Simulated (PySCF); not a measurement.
The PySCF input:
```python
from pyscf import gto, scf, dft

mol = gto.Mole()
mol.atom = '''
    Si    0.255254    0.243316    0.243156
    F    -0.690741   -0.733729    1.068053
    F    -0.739276    1.068379   -0.684292
    F     1.032956   -0.713142   -0.762003
'''
mol.basis = 'def2-svp'
mol.charge = 0
mol.spin = 1
mol.verbose = 4
mol.build()

mf = dft.UKS(mol)
mf.xc = 'mn15'
mf.kernel()
```

Problem. What does this run give for the HOMO energy, Mulliken (on the basis functions themselves) charges in atom order?

Solution. 
```json
{
 "HOMO energy": "-8.28 eV",
 "Mulliken (on the basis functions themselves) charges in atom order": "Si1 0.89, F2 -0.30, F3 -0.30, F4 -0.30"
}
```

These values belong to the state on which the SCF converged, which isn't shown to be the lowest.
